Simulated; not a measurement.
Values are calculated unless marked as measured or tabulated.
Ionisation ladder of actinium, from Ac to Ac21+. Each ion is in the ground configuration listed by NIST, and IE = E(next ion) - E(this ion). Code: a radial shooting solver on a logarithmic mesh with Libxc functionals. Model: scalar-relativistic Kohn-Sham, PBE, spin-polarised, spherical densities, finite nucleus; open shells are filled with parallel spins first (spin-orbit coupling, left out, can overturn this in heavy ions); Fermi nuclear charge, rms radius 5.6697 fm.

species       configuration  E (hartree)  IE, Delta-SCF (eV)  <r> HOMO (bohr)  IE, NIST (eV)       kind  error (eV)
Ac             [Rn] 6d1 7s2  -25691.4777               5.238             3.52          5.380       exp.      -0.142
Ac+                [Rn] 7s2  -25691.2852              11.752             3.94          11.75  semi-emp.      +0.002
Ac2+               [Rn] 7s1  -25690.8534              17.696             3.69          17.44  semi-emp.      +0.260
Ac3+                   [Rn]  -25690.2031              46.600             1.92             45  semi-emp.      +1.800
Ac4+               [Hg] 6p5  -25688.4906              57.559             1.87             55     theory      +2.559
Ac5+               [Hg] 6p4  -25686.3753              68.779             1.83             67     theory      +1.779
Ac6+               [Hg] 6p3  -25683.8477              83.652             1.78             79     theory      +4.652
Ac7+               [Hg] 6p2  -25680.7736              95.897             1.74             99     theory      -3.003
Ac8+               [Hg] 6p1  -25677.2494              108.29             1.71            114     theory        -5.6
Ac9+                   [Hg]  -25673.2700              147.76             1.46            144     theory        +3.9
Ac10+    [Xe] 4f14 5d10 6s1  -25667.8398              163.90             1.44            161     theory        +2.8
Ac11+        [Xe] 4f14 5d10  -25661.8167              236.33            0.927            233     theory        +3.3
Ac12+         [Xe] 4f14 5d9  -25653.1318              259.53            0.914            255     theory        +4.5
Ac13+         [Xe] 4f14 5d8  -25643.5943              283.12            0.901            279     theory        +4.1
Ac14+         [Xe] 4f14 5d7  -25633.1898              307.06            0.890            305     theory        +2.1
Ac15+         [Xe] 4f14 5d6  -25621.9054              331.30            0.878            330     theory        +1.3
Ac16+         [Xe] 4f14 5d5  -25609.7303              363.07            0.866            355     theory        +8.1
Ac17+         [Xe] 4f14 5d4  -25596.3876              388.77            0.856            390     theory        -1.2
Ac18+         [Xe] 4f14 5d3  -25582.1008              414.78            0.846            416     theory        -1.2
Ac19+         [Xe] 4f14 5d2  -25566.8579              441.08            0.836            444     theory        -2.9
Ac20+         [Xe] 4f14 5d1  -25550.6486              467.61            0.827            470     theory        -2.4
Ac21+             [Xe] 4f14  -25533.4643              605.64            0.742            610     theory        -4.4

Reference values: NIST Atomic Spectra Database (exp. = measured, semi-emp. = semi-empirical, theory = theoretical value adopted there). Errors are taken from the NIST values before rounding. The ionisation energy per charge of the ion left behind rises most, in proportion, at Ac3+ ([Rn]), from 5.899 to 11.650 eV. Against the entries that are not theoretical the mean signed error is +0.7 % and the largest +4.0 %. Open shells are spherical and high-spin; term and fine-structure splittings are not resolved. Spin-orbit splitting is averaged out at the scalar-relativistic level.

Time and hardware: 23 timed runs behind this took 0.24 to 0.35 s of wall time each (median 0.26 s), on one thread (processor not recorded).
